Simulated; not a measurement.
Question: Species: Th2+. Configuration: [Rn] 5f1 6d1 (the NIST ground configuration). Calculated with a radial shooting solver on a logarithmic mesh with Libxc functionals: scalar-relativistic Kohn-Sham, BLYP, spin-unpolarised, spherical densities, finite nucleus; Fermi nuclear charge, rms radius 5.7848 fm. Some entries of the table are withheld. Estimate them.

| orbital | occ. | eigenvalue (eV) | <r^2> (bohr^2) |
|---|---|---|---|
| 1s | 2 | -109928.1 | 0.0002786 |
| 2s | 2 | -20394.13 | 0.004174 |
| 2p | 6 | (1) | 0.003689 |
| 3s | 2 | -5117.525 | 0.02673 |
| 3p | 6 | -4192.055 | 0.02842 |
| 3d | 10 | -3358.705 | 0.02363 |
| 4s | 2 | -1292.387 | 0.1242 |
| 4p | 6 | -989.6297 | 0.1443 |
| 4d | 10 | -674.6910 | 0.1581 |
| 4f | 14 | (2) | 0.1610 |
| 5s | 2 | -291.0188 | 0.5440 |
| 5p | 6 | -198.7603 | 0.6926 |
| 5d | 10 | -99.3458 | 0.9880 |
| 6s | 2 | -55.7328 | 2.680 |
| 6p | 6 | -33.7713 | 4.051 |
| 6d | 1 | -13.6875 | (3) |
| 5f | 1 | (4) | (5) |

Answer: 
(1) 2p eigenvalue (eV): -17081.49
(2) 4f eigenvalue (eV): -337.4423
(3) 6d <r^2> (bohr^2): 9.577
(4) 5f eigenvalue (eV): -13.5315
(5) 5f <r^2> (bohr^2): 3.447

Cost: the run behind this needed 0.15 s on one thread (processor not recorded).
